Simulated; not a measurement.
The protactinium ion Pa71+, 20 electrons, occupied as [Ar] 3d2. Method: non-relativistic Kohn-Sham, PBE, spin-polarised, spherical densities, point nucleus; open shells are filled with parallel spins first (spin-orbit coupling, left out, can overturn this in heavy ions); relativity is left out, which matters for an element this heavy; computed with a radial shooting solver on a logarithmic mesh with Libxc functionals.

Unscreened Slater integrals over Kohn-Sham orbitals (eV). They are taken over the spin-up orbitals.

| integral | value |
|---|---|
| F0(3d,3d) | 186.49 |
| F2(3d,3d) | 97.344 |
| F4(3d,3d) | 63.206 |
| F0(3d,3p) | 169.02 |
| F2(3d,3p) | 80.384 |
| G1(3d,3p) | 80.791 |
| G3(3d,3p) | 55.448 |
| F0(3d,3s) | 162.60 |
| G2(3d,3s) | 56.423 |
| F0(3d,2p) | 233.49 |
| F2(3d,2p) | 76.073 |
| G1(3d,2p) | 73.729 |
| G3(3d,2p) | 42.777 |
| F0(3p,3p) | 158.98 |
| F2(3p,3p) | 80.012 |
| F0(3p,3s) | 153.69 |
| G1(3p,3s) | 97.158 |
| F0(3p,2p) | 209.23 |
| F2(3p,2p) | 54.884 |
| G0(3p,2p) | 21.306 |
| G2(3p,2p) | 23.885 |
| F0(3s,3s) | 149.46 |
| F0(3s,2p) | 195.80 |
| G1(3s,2p) | 20.489 |
| F0(2p,2p) | 425.18 |
| F2(2p,2p) | 204.35 |

Derived for the open shells (J is the average intra-shell exchange parameter used in DFT+U). 3d: Racah B = F2/49 - 5 F4/441 = 1.270 eV, C = 35 F4/441 = 5.016 eV, C/B = 3.95, F4/F2 = 0.649, J = (F2 + F4)/14 = 11.47 eV.

The run behind this took 0.11 s (wall time) on one thread (processor not recorded).
